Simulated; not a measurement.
Computed with an electronic-structure code on PBE0-D4/def2-TZVP structures; ΔE is electronic, products minus reactants. CBS: MP2 limit from def2 TZ/QZ plus the TZ coupled-cluster correction, frozen cores. This one scheme is used for every species. One conformer a species, not always the lowest.

`[SiH3][SiH2][N]1[CH2][AlH]1` + `C[O][AlH][NH2]` → `[NH2][AlH][O][SiH2][SiH3]` + `C[N]1[CH2][AlH]1`  (redistribution)

```csv
species,CCSD/def2-TZVPP energy (Eh)
`[SiH3][SiH2][N]1[CH2][AlH]1`,-917.55720
`C[O][AlH][NH2]`,-413.49514
`[NH2][AlH][O][SiH2][SiH3]`,-954.82408
`C[N]1[CH2][AlH]1`,-376.25843
```

**Question.** Work out ΔE.

**Answer.** ΔE = (-954.82408) + (-376.25843) − (-917.55720) − (-413.49514) = -0.03017 Eh = -18.9 kcal/mol. CCSD(T)/CBS gives -19.0 kcal/mol.

Largest T1 diagnostic among the species: 0.015.

Wall time of a run on species here: PBE0-D4/def2-TZVP vibrational analysis, 2.3 min. It ran on 2 threads of Arm Neoverse V2. Shared host; development build.
